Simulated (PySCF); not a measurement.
Deuteron quadrupole couplings in `C=CP(C)(C)(C=C)C=C`

Compound: C8H15P.
Geometry (GFN2-xTB, Å), atoms numbered from 1 in this order:
```
atom  x, y, z in Å
C1     1.9181    1.0994    1.3226
C2     1.7545    0.0447    0.5420
P3     0.1295   -0.4138   -0.1698
C4    -0.4470   -2.1649   -0.0341
C5     1.0463   -0.8218   -1.8583
C6    -0.7690   -0.0281    1.4900
C7    -1.9832    0.4608    1.6752
C8    -0.8810    0.7769   -1.1369
C9    -0.8758    2.0784   -0.9101
H10    1.0729    1.6700    1.6740
H11    2.8912    1.4242    1.6575
H12    2.6057   -0.5164    0.1793
H13   -1.3920   -2.2034   -0.5783
H14    0.2574   -2.8518   -0.4959
H15   -0.6307   -2.4377    1.0020
H16    1.4981    0.0812   -2.2730
H17    1.8377   -1.5616   -1.7343
H18    0.3501   -1.2126   -2.6012
H19   -0.2381   -0.4078    2.3638
H20   -2.5741    0.8430    0.8573
H21   -2.4451    0.5205    2.6510
H22   -1.3810    0.3653   -2.0057
H23   -0.3673    2.4972   -0.0574
H24   -1.3890    2.7782   -1.5520
```

Level: PBE0/pcSseg-1 (PySCF, non-relativistic); Q(2H) = 0.00286 b; rigid geometry, the same for H and D, with no vibrational averaging.

Task: Rank these positions by the coupling χzz of a deuteron there, largest first.
A. H10 (vinylic hydrogen)
B. H23 (vinylic hydrogen)
C. H17 (methyl hydrogen)
D. H13 (methyl hydrogen)

Result: B (225 kHz), A (220 kHz), C (215 kHz), D (209 kHz).

Task: Tabulate Vzz, the asymmetry η and χzz = 234.96 MHz × Q × Vzz for every hydrogen position.

Result: 
```csv
atom,bonded to,bond length (Å),Vzz (au),η,χzz (kHz)
H10,C1,1.079,0.3272,0.04,220
H11,C1,1.079,0.3323,0.03,223
H12,C2,1.082,0.3254,0.05,219
H13,C4,1.091,0.3117,0.02,209
H14,C4,1.087,0.3164,0.02,213
H15,C4,1.087,0.3148,0.02,212
H16,C5,1.092,0.3155,0.02,212
H17,C5,1.090,0.3197,0.02,215
H18,C5,1.091,0.3192,0.02,215
H19,C6,1.091,0.3136,0.02,211
H20,C7,1.079,0.3316,0.04,223
H21,C7,1.081,0.3319,0.04,223
H22,C8,1.084,0.3247,0.05,218
H23,C9,1.077,0.3343,0.06,225
H24,C9,1.079,0.3327,0.04,224
```

Task: How does χzz go with the bond length over the 15 C–H bonds?

Result: A straight-line fit has a slope of -9.2 kHz for each 0.01 Å, with a correlation coefficient of -0.92, over lengths from 1.077 to 1.092 Å. The longer bonds have the smaller couplings here.

Task: Give the 2H NMR doublet splittings at H18 for a magnetic field along the z, y and x axes of the gradient: 3χ/2, 3χ(1 + η)/4, 3χ(1 − η)/4.

Result: With |χ| = 214.5 kHz and η = 0.017: 322, 164 and 158 kHz, to first order and without motion.

Isolated species at its GFN2-xTB geometry, gas phase. GFN2-xTB bond lengths can be off by several hundredths of an ångström, more for odd bonds, and the gradients follow them. The basis is small and wasn't made for field gradients, so the couplings can be 20 % off.

These values come from a run that also computed NMR shieldings. Time: 97 s of wall time. Hardware: one thread of an Arm Neoverse N1, no GPU, on a shared host.
